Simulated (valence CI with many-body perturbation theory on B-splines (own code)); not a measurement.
# E1 transitions of Cf15+

Computed by relativistic CI+MBPT: five valence electrons over a frozen Dirac-Fock core [Xe] 4f14 5d10, a basis of 7 s, 7 p, 7 d, 7 f, 4 g, 2 h functions for each j, with the one-electron correlation potential Σ1 (screened to all orders), the two-electron term Σ2, the three-electron term Σ3, Breit, model QED; selected single and double excitations, second order for the rest, scaled by the run's own slope (own B-spline code, finite nucleus).

No measured spectrum was set against this ion. As an estimate, terms of the open shell hold to a few per cent of their energy, and close levels can change places; configurations with another count of f electrons can be misplaced by thousands of cm⁻¹. Among the levels kept, up to 1500 cm⁻¹ of a level comes from second order outside the variational space, and about a tenth of that is noise between levels of different J, which matters for small intervals. The lowest computed level is not the ground level that NIST lists (°, for many ions itself from theory).

Lines 201 to 250 of 529 in falling wavelength, among levels below 319450 cm⁻¹, chosen from the strongest by gf and those to the six lowest levels. Wavelengths and rates use the calculated energies, so an error of 2000 cm⁻¹ moves a line at 457.1 Å by 0.91 % and its rate by three times that or more. Electric multipoles are in the length gauge, E1 and E2 with the static RPA response of the core. Weak lines are less certain than strong ones. Lines between different terms over intervals too small for the method are left out, as are lines whose strength nearly cancels. Where a level lies close to another of its J and parity, the split of strength between their lines is uncertain. The highest levels of a list are the least certain.

Levels are named by their leading jj configuration (3d3/2^4 stands for four electrons in 3d with j = 3/2), which in mixed levels can hold well under half, so a name can repeat and another be missing. Letters in brackets count levels of one name in rising energy.

```tsv
λ vac (Å)	Upper	Lower	A (s⁻¹)	S (a.u.) with core polarisation	S without
457.1	(5f5/2^3 5f7/2 6s) J=11/2	(5f5/2 5f7/2^2 6s^2) J=13/2 [b]	1.26e+08	7.16e-02	1.04e-01
457.0	(5f5/2^2 5f7/2 6s 6p1/2) J=3/2 [g]	(5f5/2^2 5f7/2 6s^2) J=3/2 [a]	2.88e+08	5.42e-02	7.86e-02
456.6	(5f5/2^2 5f7/2 6s 6p1/2) J=15/2 [b]	(5f5/2 5f7/2^2 6s^2) J=13/2 [a]	9.28e+08	6.98e-01	1.01e+00
456.5	(5f5/2^2 5f7/2 6s 6p1/2) J=3/2 [e]	(5f5/2^2 5f7/2 6s^2) J=5/2 [a]	3.94e+08	7.41e-02	1.07e-01
456.4	(5f5/2 5f7/2 6s 6p1/2^2) J=5/2 [a]	(5f5/2 5f7/2 6s^2 6p1/2) J=7/2 [b]	4.41e+08	1.24e-01	1.81e-01
456.2	(5f5/2 5f7/2^2 6s 6p1/2) J=1/2	(5f5/2^2 5f7/2 6s^2) J=3/2 [a]	3.83e+08	3.58e-02	5.19e-02
456.1	(5f5/2^2 5f7/2 6s 6p1/2) J=5/2 [e]	(5f5/2^2 5f7/2 6s^2) J=7/2 [a]	1.03e+08	2.90e-02	4.21e-02
456.0	(5f5/2 5f7/2 6s 6p1/2^2) J=5/2 [a]	(5f5/2 5f7/2 6s^2 6p1/2) J=3/2 [a]	8.56e+08	2.40e-01	3.50e-01
455.9	(5f5/2 5f7/2 6s 6p1/2^2) J=11/2 [a]	(5f5/2 5f7/2 6s^2 6p1/2) J=9/2 [b]	4.03e+08	2.26e-01	3.30e-01
455.7	(5f5/2^2 6s 6p1/2^2) J=9/2	(5f5/2^2 6s^2 6p1/2) J=7/2	9.31e+08	4.35e-01	6.32e-01
455.6	(5f5/2^2 5f7/2 6s 6p1/2) J=7/2 [f]	(5f5/2^2 5f7/2 6s^2) J=5/2 [a]	2.51e+08	9.37e-02	1.36e-01
455.5	(5f5/2^2 5f7/2 6s 6p1/2) J=5/2 [g]	(5f5/2^2 5f7/2 6s^2) J=3/2 [a]	1.72e+08	4.83e-02	7.02e-02
455.5	(5f5/2^2 6s 6p1/2^2) J=7/2	(5f7/2 6s^2 6p1/2^2) J=7/2	1.97e+08	7.33e-02	1.07e-01
455.1	(5f5/2^2 5f7/2 6s 6p1/2) J=13/2 [a]	(5f7/2^2 6s^2 6p1/2) J=11/2 [a]	2.73e+08	1.78e-01	2.58e-01
455.0	(5f5/2^2 5f7/2 6s 6p1/2) J=13/2 [a]	(5f5/2 5f7/2 6s^2 6p1/2) J=13/2	1.59e+08	1.04e-01	1.52e-01
454.7	(5f5/2 5f7/2 6s 6p1/2^2) J=9/2 [b]	(5f5/2^3 6s^2) J=9/2	1.92e+08	8.90e-02	1.30e-01
454.6	(5f5/2^3 6s 6p1/2) J=11/2	(5f5/2^3 6s^2) J=9/2	6.43e+08	3.58e-01	5.16e-01
454.1	(5f5/2^3 5f7/2 6s) J=9/2	(5f5/2^2 5f7/2 6s^2) J=7/2 [b]	7.44e+07	3.44e-02	4.98e-02
453.9	(5f5/2^2 5f7/2 6s 6p1/2) J=7/2 [i]	(5f5/2^2 5f7/2 6s^2) J=7/2 [b]	6.20e+07	2.29e-02	3.32e-02
453.8	(5f5/2^2 5f7/2 6s 6p1/2) J=5/2 [e]	(5f5/2^2 5f7/2 6s^2) J=5/2 [a]	7.88e+08	2.18e-01	3.15e-01
453.4	(5f5/2^2 5f7/2 6s 6p1/2) J=13/2 [b]	(5f7/2^2 6s^2 6p1/2) J=13/2	6.62e+07	4.26e-02	6.15e-02
452.7	(5f5/2^2 6s 6p1/2^2) J=1/2	(5f5/2^2 6s^2 6p1/2) J=1/2	2.76e+09	2.53e-01	3.70e-01
452.6	(5f5/2 5f7/2 6s 6p1/2^2) J=7/2 [a]	(5f5/2 5f7/2 6s^2 6p1/2) J=9/2 [b]	6.30e+08	2.31e-01	3.37e-01
452.2	(5f5/2^2 5f7/2 6s 6p1/2) J=1/2 [c]	(5f5/2^2 5f7/2 6s^2) J=1/2	7.23e+08	6.60e-02	9.56e-02
452.0	(5f5/2^2 5f7/2 6s 6p1/2) J=5/2 [h]	(5f5/2^2 5f7/2 6s^2) J=3/2 [a]	2.63e+08	7.20e-02	1.04e-01
451.8	(5f5/2^2 5f7/2 6s 6p1/2) J=1/2 [b]	(5f5/2^3 6s^2) J=3/2	2.86e+08	2.61e-02	3.78e-02
451.8	(5f5/2^2 5f7/2 6s 6p1/2) J=11/2 [a]	(5f5/2 5f7/2 6s^2 6p1/2) J=9/2 [a]	5.15e+07	2.81e-02	4.15e-02
451.6	(5f5/2^3 6s 6p1/2) J=3/2 [b]	(5f5/2 5f7/2 6s^2 6p1/2) J=3/2 [b]	2.14e+08	3.89e-02	5.67e-02
451.5	(5f5/2^2 5f7/2 6s 6p1/2) J=9/2 [f]	(5f5/2^2 5f7/2 6s^2) J=9/2	6.50e+07	2.95e-02	4.27e-02
451.3	(5f5/2^2 5f7/2 6s 6p1/2) J=13/2 [b]	(5f5/2^2 5f7/2 6s^2) J=11/2 [a]	9.51e+08	6.04e-01	8.71e-01
451.2	(5f5/2^2 5f7/2 6s 6p1/2) J=5/2 [g]	(5f5/2^2 5f7/2 6s^2) J=7/2 [b]	1.49e+08	4.04e-02	5.84e-02
451.2	(5f5/2 5f7/2^2 6s 6p1/2) J=9/2 [a]	(5f5/2^2 5f7/2 6s^2) J=11/2 [a]	7.80e+07	3.54e-02	5.12e-02
450.9	(5f5/2 5f7/2 6s 6p1/2^2) J=9/2 [a]	(5f5/2 5f7/2 6s^2 6p1/2) J=9/2 [b]	3.30e+08	1.49e-01	2.17e-01
450.4	(5f5/2^2 5f7/2 6s 6p1/2) J=11/2 [b]	(5f5/2^2 5f7/2 6s^2) J=11/2 [a]	1.73e+09	9.37e-01	1.36e+00
450.2	(5f5/2 5f7/2 6s 6p1/2^2) J=9/2 [b]	(5f5/2 5f7/2 6s^2 6p1/2) J=7/2 [b]	7.10e+07	3.20e-02	4.69e-02
450.0	(5f5/2 5f7/2^2 6s 6p1/2) J=9/2 [b]	(5f5/2^2 5f7/2 6s^2) J=7/2 [a]	2.64e+08	1.19e-01	1.72e-01
449.7	(5f5/2^2 5f7/2 6s 6p1/2) J=11/2 [a]	(5f5/2 5f7/2 6s^2 6p1/2) J=11/2	2.38e+08	1.28e-01	1.86e-01
449.5	(5f5/2^2 6s 6p1/2^2) J=5/2	(5f5/2^2 6s^2 6p1/2) J=3/2	1.65e+09	4.44e-01	6.48e-01
449.4	(5f5/2^2 5f7/2 6s 6p1/2) J=1/2 [c]	(5f5/2^2 5f7/2 6s^2) J=3/2 [a]	4.36e+08	3.91e-02	5.64e-02
449.4	(5f5/2^3 6s 6p1/2) J=1/2	(5f5/2 5f7/2 6s^2 6p1/2) J=3/2 [b]	3.02e+08	2.70e-02	3.89e-02
449.2	(5f5/2^2 5f7/2 6s 6p1/2) J=7/2 [g]	(5f5/2^2 5f7/2 6s^2) J=5/2 [a]	1.20e+08	4.29e-02	6.21e-02
448.9	(5f5/2 5f7/2 6s 6p1/2^2) J=7/2 [b]	(5f5/2^3 6s^2) J=9/2	4.62e+08	1.65e-01	2.40e-01
448.7	(5f5/2 5f7/2^2 6s 6p1/2) J=9/2 [a]	(5f7/2^2 6s^2 6p1/2) J=9/2	7.71e+08	3.44e-01	5.00e-01
448.5	(5f5/2 5f7/2 6s 6p1/2^2) J=7/2 [a]	(5f5/2 5f7/2 6s^2 6p1/2) J=5/2 [a]	1.09e+09	3.89e-01	5.66e-01
448.4	(5f5/2 5f7/2 6s 6p1/2^2) J=5/2 [b]	(5f5/2 5f7/2 6s^2 6p1/2) J=5/2 [b]	8.40e+08	2.24e-01	3.26e-01
447.8	(5f5/2^2 5f7/2 6s 6p1/2) J=5/2 [f]	(5f5/2^2 5f7/2 6s^2) J=7/2 [a]	7.79e+08	2.07e-01	3.00e-01
447.1	(5f5/2^3 6s 6p1/2) J=3/2 [b]	(5f5/2 5f7/2 6s^2 6p1/2) J=5/2 [b]	6.92e+08	1.22e-01	1.79e-01
447.0	(5f5/2 5f7/2^2 6s 6p1/2) J=7/2	(5f5/2^2 5f7/2 6s^2) J=7/2 [b]	1.77e+08	6.26e-02	9.05e-02
446.8	(5f5/2^2 5f7/2 6s 6p1/2) J=9/2 [g]	(5f5/2^2 5f7/2 6s^2) J=9/2	1.53e+08	6.75e-02	9.75e-02
446.6	(5f5/2^2 5f7/2 6s 6p1/2) J=7/2 [h]	(5f5/2^2 5f7/2 6s^2) J=7/2 [a]	6.34e+08	2.23e-01	3.23e-01
```

The run behind this took 21 min of wall time on one thread of Intel Xeon at 2.3 GHz. The host was shared with other jobs.
